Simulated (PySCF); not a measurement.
Worked example: chemical shift, span and skew from a shielding tensor

B(H)2(Me)(SH2) (CH7BS), SMILES BC.S (of its parts, which are bonded in the computed structure), neutral, multiplicity 1. Atoms are numbered in the order given.

```xyz
10

B     -0.7811    -0.6618     0.0000
H     -1.4540    -0.5513     1.0157
H     -1.4540    -0.5513    -1.0157
C      0.3707    -1.7704     0.0000
H      1.0196    -1.7377    -0.8924
H     -0.1056    -2.7660     0.0000
H      1.0196    -1.7377     0.8924
S      0.0437     1.1912     0.0000
H      0.9783     1.1085     0.9775
H      0.9783     1.1085    -0.9775
```

Coordinates come from a PBE0-D3(BJ)/def2-SVP optimisation.

GIAO shieldings from HF/pcSseg-1 in PySCF, non-relativistic, no solvent. The symmetric part of the tensor of C4 has the principal values 175.7, 181.9, 192.9 ppm. The same nucleus in TMS has σ = 192.6 ppm at this level (PySCF, at its B3LYP-D3(BJ)/def2-TZVP geometry).

**Question.** Work out the isotropic shielding, the ¹³C shift against TMS, the span and the skew.

**Answer.** 
σ(iso) = (σ11 + σ22 + σ33)/3 = 183.5 ppm. δ = σ(ref) − σ(iso) = 192.6 − (183.5) = 9.1 ppm.
Span Ω = σ33 − σ11 = 17.2 ppm. Skew κ = 3(σ(iso) − σ22)/Ω = 0.28. Tumbling in solution averages the tensor to δ; in a static solid the shielding alone would spread this spin-1/2 line over Ω.
